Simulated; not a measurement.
Minus the highest occupied eigenvalue as an estimate of the ionisation energy, O to O7+. The LB94 potential has the -1/r tail that LDA and GGA lack but no energy functional. Method: Dirac Kohn-Sham, LB94 model potential, spin-unpolarised, spherical densities, finite nucleus; open shells fill j = l - 1/2 first; Fermi nuclear charge, rms radius 2.6991 fm; computed with a radial shooting solver on a logarithmic mesh with Libxc functionals.

species  configuration   HOMO  -e(HOMO) (eV)  <r> (bohr)  IE, NIST (eV)       kind
O         [He] 2s2 2p4  2p3/2         15.424        1.23         13.618       exp.
O+        [He] 2s2 2p3  2p3/2         31.962        1.09         35.121       exp.
O2+       [He] 2s2 2p2  2p1/2         51.738       0.986         54.936  semi-emp.
O3+       [He] 2s2 2p1  2p1/2         74.375       0.903         77.414       exp.
O4+           [He] 2s2  2s1/2         111.38       0.934         113.90       exp.
O5+           [He] 2s1  2s1/2         135.80       0.890         138.12  semi-emp.
O6+               [He]  1s1/2         724.93       0.197         739.33     theory
O7+                1s1  1s1/2         838.96       0.190         871.41     theory

Reference values: NIST Atomic Spectra Database (exp. = measured, semi-emp. = semi-empirical, theory = theoretical value adopted there). Spin polarisation and multiplet splitting are left out.

Beside tabulated values, note that spin-unpolarised runs miss the spin-polarisation part of the exchange energy of open shells.

Run times: 8 timed runs behind this needed 0.02 to 3.1 s of wall time each (median 0.03 s), on one thread (processor not recorded).
